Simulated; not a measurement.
Strength of the Ge–H bond: GeH3(CN) → GeH2(CN) + H

Species: GeH3(CN), singlet; GeH2(CN), doublet; H atom, doublet. 

Shapes, held fixed at every level: PBE0-D4/def2-TZVP. Programs: an electronic-structure code. The zero-point and thermal change to 298 K, harmonic and unscaled (PBE0-D4/def2-TZVP), is -18.6 kJ/mol.

Estimate ΔH(298 K) of this reaction.

The highest level, CCSD(T)/def2-TZVPP, gives ΔH(298 K) = +356.9 kJ/mol; the levels span +272.1 to +356.9. The column of differences is taken from that level and isn't an error. Hartree–Fock misses the correlation of the pair that is broken and comes out low. No measured value is set beside it here. Spin contamination: GeH2(CN) (⟨S²⟩ up to 0.80). Open shells run unrestricted. Relativity is left out for Ge. Outer-core shells of Ge are correlated, in sets that cover them unevenly. Core time is wall time times threads, on shared x86 and Arm servers, and rough.

| level | kind | ΔH(298 K) (kJ/mol) | less CCSD(T)/def2-TZVPP | core time (sum over the molecules) |
| --- | --- | --- | --- | --- |
| HF/def2-TZVPP | Hartree–Fock | +272.1 | -84.8 | – |
| r2SCAN-D4/def2-TZVPP | meta-GGA | +341.5 | -15.4 | 19 s |
| PBE0-D4/def2-TZVPP | global hybrid | +341.0 | -15.9 | 9.3 s |
| wB97M-V/def2-TZVPP | range-separated hybrid | +353.4 | -3.5 | 35 s |
| CCSD(T)/def2-SVP | coupled cluster or CI | +344.0 | -12.9 | 17 s |
| CCSD/def2-TZVPP | coupled cluster or CI | +355.9 | -1.0 | – |
| CCSD(T)/def2-TZVPP | coupled cluster or CI | +356.9 | 0.0 | 2.6 min |

Cost: 18 timed runs behind this (inputs of 5 to 11 atoms) took 1 s to 7 min of wall time each (median 5.8 s), on 2 to 4 threads of various Arm Neoverse and Intel Xeon processors (where recorded). For example: PBE0-D4/def2-TZVPP single point (3 runs), 1 to 2.7 s each; CCSD(T)/def2-TZVPP single point (4 runs), 14 s to 7 min each. Each time covers all that its run computed. Some hosts were shared, so the times are rough. The program was a development build.
